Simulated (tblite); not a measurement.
A geometry optimisation, step by step.

C₃H₁₁GeNSi.
Bonds: C1–C2 (double), C2–C3, C3–Si4, Si4–Ge5, Ge5–N6. Hydrogens: H7, H8 on C1; H9 on C2; H10, H11 on C3; H12, H13 on Si4; H14, H15 on Ge5; H16, H17 on N6.

Computed with GFN2-xTB (tblite), gas phase: L-BFGS steps from a force-field or distance-geometry start until the largest atomic force falls under 0.01 eV/Å. 11 of its 193 geometries are shown.

Step 0: E = -504.8193 eV, largest atomic force 1.660 eV/Å
```
atom  x, y, z in Å  |  force x, y, z in eV/Å
C1     -2.427   -1.611    1.585   -0.345   0.267  -0.739
C2     -1.466   -0.722    1.372   -0.350  -0.628   0.970
C3     -1.411    0.060    0.138   -0.863   1.275  -0.311
Si4     0.154   -0.242   -0.826    0.374  -0.763  -0.119
Ge5     1.577    1.552   -0.858    0.460   0.117  -0.514
N6      3.289    0.951   -0.404   -0.265  -1.083  -0.341
H7     -3.173   -1.680    0.764    0.338  -0.397   1.035
H8     -2.509   -2.210    2.486   -0.076   0.133  -0.452
H9     -0.698   -0.597    2.131    0.012   0.221  -0.245
H10    -2.264   -0.216   -0.506    0.175   0.184   0.328
H11    -1.504    1.161    0.337    0.004  -0.774   0.029
H12    -0.243   -0.583   -2.185    0.043  -0.162  -0.219
H13     0.787   -1.415   -0.183    0.039   0.035  -0.217
H14     1.179    2.699    0.073    0.280   0.039  -0.282
H15     1.675    2.007   -2.362    0.035   0.236   0.731
H16     3.878    0.883   -1.259   -0.461  -0.114   0.979
H17     3.149   -0.025   -0.015    0.601   1.412  -0.633
```

Step 19: E = -505.2369 eV, largest atomic force 0.136 eV/Å
```
atom  x, y, z in Å  |  force x, y, z in eV/Å
C1     -2.476   -1.643    1.605    0.038  -0.024  -0.010
C2     -1.556   -0.726    1.367   -0.037   0.060   0.008
C3     -1.482    0.091    0.126    0.000   0.001   0.024
Si4     0.094   -0.315   -0.883   -0.010   0.090   0.002
Ge5     1.593    1.502   -0.935    0.056  -0.024  -0.027
N6      3.281    0.967   -0.469    0.000   0.009  -0.016
H7     -3.264   -1.855    0.901    0.007  -0.001  -0.034
H8     -2.481   -2.226    2.509   -0.010   0.002   0.039
H9     -0.787   -0.529    2.105    0.000  -0.005  -0.048
H10    -2.372   -0.082   -0.479    0.010  -0.002  -0.012
H11    -1.462    1.152    0.388   -0.013   0.021   0.030
H12    -0.260   -0.745   -2.236   -0.060   0.013  -0.084
H13     0.772   -1.464   -0.279    0.054  -0.098   0.077
H14     1.316    2.665    0.010   -0.032  -0.066  -0.017
H15     1.772    2.200   -2.274   -0.001  -0.030   0.066
H16     3.974    0.927   -1.202   -0.008   0.038  -0.044
H17     3.331    0.092    0.034    0.006   0.015   0.045
```

Step 38: E = -505.2567 eV, largest atomic force 0.082 eV/Å
```
atom  x, y, z in Å  |  force x, y, z in eV/Å
C1     -2.457   -1.641    1.590   -0.035  -0.012   0.000
C2     -1.571   -0.686    1.371    0.050  -0.058   0.016
C3     -1.484    0.114    0.123   -0.049   0.025   0.016
Si4     0.070   -0.358   -0.896   -0.001   0.039  -0.001
Ge5     1.612    1.426   -0.923   -0.053   0.050   0.008
N6      3.339    1.014   -0.498    0.007   0.024   0.008
H7     -3.220   -1.879    0.869   -0.006  -0.003  -0.043
H8     -2.470   -2.223    2.496    0.024   0.028   0.032
H9     -0.815   -0.470    2.113    0.030   0.019   0.056
H10    -2.384   -0.049   -0.467   -0.004   0.012  -0.071
H11    -1.438    1.176    0.373    0.014   0.020   0.007
H12    -0.354   -0.730   -2.247    0.005  -0.017  -0.059
H13     0.692   -1.546   -0.299    0.018  -0.057   0.008
H14     1.229    2.530    0.059    0.067  -0.046  -0.012
H15     1.776    2.182   -2.227   -0.024  -0.028   0.033
H16     3.977    0.919   -1.274   -0.015  -0.028  -0.006
H17     3.491    0.232    0.124   -0.028   0.033   0.007
```

Step 58: E = -505.2761 eV, largest atomic force 0.113 eV/Å
```
atom  x, y, z in Å  |  force x, y, z in eV/Å
C1     -2.428   -1.637    1.579   -0.035   0.031   0.029
C2     -1.569   -0.655    1.369    0.011  -0.016  -0.025
C3     -1.470    0.121    0.106    0.024   0.005  -0.017
Si4     0.060   -0.408   -0.920    0.035  -0.019  -0.024
Ge5     1.593    1.386   -0.874    0.046   0.016   0.009
N6      3.367    1.070   -0.567    0.027  -0.070   0.023
H7     -3.150   -1.925    0.832    0.006   0.011   0.004
H8     -2.463   -2.177    2.508    0.022  -0.033  -0.003
H9     -0.848   -0.392    2.134   -0.029   0.004  -0.007
H10    -2.375   -0.006   -0.487   -0.002  -0.032   0.023
H11    -1.367    1.184    0.339   -0.049   0.022   0.010
H12    -0.349   -0.699   -2.301   -0.003  -0.004   0.025
H13     0.622   -1.655   -0.377   -0.004   0.036  -0.006
H14     1.268    2.425    0.186    0.011  -0.038  -0.011
H15     1.631    2.185   -2.155    0.026   0.024  -0.015
H16     3.898    0.682   -1.337   -0.091   0.008   0.066
H17     3.571    0.513    0.255    0.003   0.053  -0.080
```

Step 77: E = -505.2854 eV, largest atomic force 0.040 eV/Å
```
atom  x, y, z in Å  |  force x, y, z in eV/Å
C1     -2.428   -1.637    1.591   -0.005   0.011  -0.006
C2     -1.565   -0.665    1.360   -0.001   0.012   0.010
C3     -1.485    0.106    0.092   -0.013  -0.002  -0.002
Si4     0.071   -0.368   -0.924   -0.015   0.021   0.002
Ge5     1.599    1.431   -0.878    0.025  -0.015   0.028
N6      3.361    1.041   -0.601    0.001  -0.013   0.031
H7     -3.161   -1.921    0.853   -0.005  -0.018   0.008
H8     -2.447   -2.182    2.520    0.010   0.002  -0.012
H9     -0.838   -0.395    2.116    0.015   0.003   0.001
H10    -2.379   -0.077   -0.503   -0.005  -0.006  -0.011
H11    -1.448    1.175    0.317   -0.002  -0.014  -0.003
H12    -0.326   -0.692   -2.299    0.000   0.002  -0.007
H13     0.676   -1.587   -0.367   -0.006  -0.006   0.008
H14     1.322    2.441    0.218    0.011  -0.001  -0.011
H15     1.663    2.260   -2.139   -0.012   0.006  -0.009
H16     3.811    0.515   -1.338    0.001   0.003  -0.013
H17     3.567    0.568    0.270    0.001   0.014  -0.014
```

Step 96: E = -505.2875 eV, largest atomic force 0.018 eV/Å
```
atom  x, y, z in Å  |  force x, y, z in eV/Å
C1     -2.416   -1.639    1.597   -0.003  -0.006   0.000
C2     -1.572   -0.654    1.349   -0.001  -0.002   0.008
C3     -1.515    0.105    0.072    0.002  -0.005   0.008
Si4     0.060   -0.354   -0.919    0.003   0.014  -0.002
Ge5     1.611    1.426   -0.851   -0.005  -0.007   0.003
N6      3.377    1.030   -0.615   -0.006   0.009   0.003
H7     -3.156   -1.942    0.875    0.001  -0.006  -0.004
H8     -2.409   -2.181    2.527   -0.001   0.007   0.007
H9     -0.838   -0.370    2.093    0.002   0.011   0.002
H10    -2.402   -0.109   -0.524    0.010   0.001   0.004
H11    -1.505    1.177    0.286   -0.002  -0.006  -0.017
H12    -0.313   -0.657   -2.306    0.000   0.000  -0.009
H13     0.642   -1.587   -0.365   -0.003   0.003  -0.005
H14     1.368    2.438    0.250    0.001  -0.004  -0.002
H15     1.646    2.256   -2.115    0.001   0.005   0.003
H16     3.800    0.466   -1.339   -0.002   0.000  -0.008
H17     3.614    0.607    0.273    0.002  -0.014   0.008
```

Step 115: E = -505.2934 eV, largest atomic force 0.111 eV/Å
```
atom  x, y, z in Å  |  force x, y, z in eV/Å
C1     -2.347   -1.625    1.663    0.012   0.008  -0.006
C2     -1.597   -0.588    1.338    0.028   0.010   0.001
C3     -1.581    0.055   -0.002   -0.041   0.023   0.017
Si4     0.042   -0.317   -0.951    0.058   0.079   0.052
Ge5     1.632    1.431   -0.764   -0.056  -0.050   0.057
N6      3.388    0.960   -0.595   -0.006   0.042  -0.038
H7     -3.029   -2.068    0.954    0.019  -0.015   0.033
H8     -2.314   -2.068    2.644   -0.021  -0.003  -0.027
H9     -0.925   -0.155    2.068    0.029  -0.002   0.010
H10    -2.426   -0.305   -0.587   -0.004   0.007  -0.017
H11    -1.695    1.135    0.122    0.020   0.000  -0.059
H12    -0.263   -0.484   -2.376   -0.046  -0.035  -0.045
H13     0.582   -1.597   -0.473    0.012  -0.006  -0.004
H14     1.441    2.408    0.378    0.006  -0.043   0.017
H15     1.672    2.321   -1.984    0.005   0.009  -0.028
H16     3.775    0.462   -1.384    0.002  -0.005   0.004
H17     3.638    0.447    0.239   -0.018  -0.019   0.032
```

Step 134: E = -505.3190 eV, largest atomic force 0.069 eV/Å
```
atom  x, y, z in Å  |  force x, y, z in eV/Å
C1     -2.097   -1.505    1.778    0.018   0.005  -0.037
C2     -1.638   -0.376    1.265   -0.038  -0.020   0.007
C3     -1.695   -0.041   -0.181    0.001   0.021   0.006
Si4    -0.017   -0.280   -1.064    0.022   0.015  -0.021
Ge5     1.609    1.352   -0.544   -0.015   0.006  -0.018
N6      3.352    0.819   -0.550    0.038   0.019   0.010
H7     -2.565   -2.254    1.157    0.023   0.026   0.028
H8     -2.030   -1.731    2.828    0.002   0.010   0.019
H9     -1.182    0.366    1.910    0.048  -0.019  -0.046
H10    -2.435   -0.673   -0.674    0.029   0.031  -0.003
H11    -1.998    1.000   -0.314   -0.048  -0.006   0.029
H12    -0.309   -0.199   -2.503    0.036  -0.032  -0.017
H13     0.507   -1.625   -0.789   -0.034  -0.034   0.008
H14     1.519    2.053    0.793   -0.041  -0.005  -0.008
H15     1.636    2.470   -1.567   -0.002   0.014   0.046
H16     3.715    0.471   -1.427   -0.028  -0.010  -0.006
H17     3.622    0.166    0.172   -0.013  -0.020   0.003
```

Step 154: E = -505.3427 eV, largest atomic force 0.031 eV/Å
```
atom  x, y, z in Å  |  force x, y, z in eV/Å
C1     -1.850   -1.352    1.816   -0.003  -0.005   0.016
C2     -1.607   -0.235    1.154    0.012  -0.009   0.004
C3     -1.759   -0.080   -0.316   -0.018  -0.003   0.002
Si4    -0.068   -0.286   -1.181   -0.015   0.010   0.004
Ge5     1.530    1.258   -0.390   -0.002  -0.008   0.026
N6      3.276    0.739   -0.482    0.020  -0.001   0.013
H7     -2.217   -2.235    1.317   -0.009   0.000   0.000
H8     -1.704   -1.431    2.880   -0.003  -0.003  -0.001
H9     -1.236    0.635    1.683    0.014   0.012  -0.022
H10    -2.441   -0.835   -0.705   -0.001   0.004  -0.003
H11    -2.176    0.900   -0.548    0.007   0.011  -0.005
H12    -0.264   -0.136   -2.631   -0.001   0.002  -0.001
H13     0.379   -1.666   -0.943    0.028  -0.013  -0.004
H14     1.410    1.653    1.064   -0.012  -0.002   0.007
H15     1.560    2.578   -1.127   -0.011   0.009  -0.020
H16     3.634    0.547   -1.408   -0.009   0.000  -0.003
H17     3.527   -0.043    0.107    0.002  -0.005  -0.013
```

Step 173: E = -505.3444 eV, largest atomic force 0.028 eV/Å
```
atom  x, y, z in Å  |  force x, y, z in eV/Å
C1     -1.871   -1.353    1.821   -0.004  -0.007   0.014
C2     -1.593   -0.247    1.154    0.027   0.008  -0.002
C3     -1.751   -0.083   -0.314   -0.006  -0.011   0.002
Si4    -0.061   -0.294   -1.179   -0.008  -0.005  -0.001
Ge5     1.524    1.264   -0.385    0.016  -0.004  -0.018
N6      3.273    0.743   -0.469   -0.002  -0.001   0.011
H7     -2.278   -2.222    1.330   -0.007   0.007  -0.015
H8     -1.713   -1.437    2.882   -0.003   0.008   0.010
H9     -1.180    0.611    1.675    0.002  -0.001   0.004
H10    -2.445   -0.827   -0.702    0.000  -0.005  -0.019
H11    -2.153    0.905   -0.541   -0.004   0.002   0.003
H12    -0.253   -0.147   -2.629   -0.006   0.011  -0.004
H13     0.404   -1.670   -0.949    0.006  -0.006   0.011
H14     1.391    1.684    1.061   -0.002  -0.005  -0.004
H15     1.551    2.569   -1.153    0.003  -0.012   0.017
H16     3.636    0.588   -1.399   -0.002   0.004  -0.007
H17     3.511   -0.070    0.084   -0.010   0.017  -0.001
```

Step 192: E = -505.3459 eV, largest atomic force 0.008 eV/Å
```
atom  x, y, z in Å  |  force x, y, z in eV/Å
C1     -1.935   -1.363    1.826   -0.001  -0.003   0.002
C2     -1.560   -0.282    1.165    0.000   0.001  -0.001
C3     -1.726   -0.085   -0.298   -0.005   0.000   0.004
Si4    -0.048   -0.312   -1.181    0.001   0.002   0.000
Ge5     1.525    1.271   -0.416    0.005  -0.003   0.004
N6      3.284    0.783   -0.480   -0.002  -0.004  -0.001
H7     -2.431   -2.183    1.331    0.000   0.005   0.001
H8     -1.771   -1.473    2.884   -0.004   0.000   0.000
H9     -1.062    0.527    1.688   -0.002  -0.001  -0.001
H10    -2.445   -0.800   -0.698    0.003  -0.001   0.002
H11    -2.104    0.919   -0.497    0.003  -0.007  -0.001
H12    -0.261   -0.181   -2.630    0.001   0.005  -0.004
H13     0.426   -1.682   -0.934    0.000  -0.003   0.000
H14     1.380    1.705    1.025   -0.002   0.003  -0.002
H15     1.534    2.569   -1.194    0.002   0.002   0.002
H16     3.654    0.606   -1.404   -0.001   0.001  -0.002
H17     3.534   -0.006    0.101    0.001   0.003  -0.003
```

**Question.** Summarise the path.

**Answer.** The energy falls by 0.5266 eV from step 0 to step 192; nine tenths of that is first reached at step 115. It never rises by more than 0.2 meV. The largest force goes from 1.660 to 0.008 eV/Å. Among the bonds Si4–Ge5 changes most, from 2.290 to 2.360 Å; the atoms move by 0.838 Å rms after alignment.

What follows is the cost of the whole relaxation. Hardware: an Arm Neoverse V1 with one thread, shared host with 32 logical CPUs at a one-minute load of 17. Cost: 1.5 s of wall time.
